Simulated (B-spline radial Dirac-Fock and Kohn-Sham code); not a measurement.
**Satellites and hypersatellites of the K lines of No³⁺**

System: nobelium as No³⁺ in the configuration [Rn] 5f13, inside a Watson sphere of charge -3 and radius 2 Å (a model of the Madelung potential; inside it an electron's potential energy is raised by 21.6 eV).

These are calculated numbers from a B-spline atomic structure program; the model is Dirac-Fock energy differences between relaxed states, corrected for Breit and QED terms. Each two-hole energy is an average over J within one jj subconfiguration, not an observable level; in light atoms, where LS coupling holds, the j-resolved values are not observed lines, and for a K spectator the Kα1 hypersatellite is nearly forbidden. Correlation energy is missing from these numbers.

Lines without a spectator: Kα2 (K-L2) 120943.6 eV, Kα1 (K-L3) 127349.3 eV, Kβ3 (K-M2) 141960.8 eV, Kβ1 (K-M3) 143487.5 eV. Shifts in eV with one spectator hole (a dash: not computed, or left out as unreliable):

```
spectator hole      Kα2      Kα1      Kβ3      Kβ1
        K (1s)  +1705.3  +1982.9  +2256.9  +2324.4
    L2 (2p1/2)   +257.9   +395.1        –   +640.4
    L3 (2p3/2)   +117.5   +157.2   +345.0        –
    M2 (3p1/2)        –    +71.0   +111.7   +135.3
    M3 (3p3/2)   +21.33        –    +67.8    +73.8
    M4 (3d3/2)    +5.33    +4.44        –        –
    M5 (3d5/2)    -1.20    +5.70        –        –
```
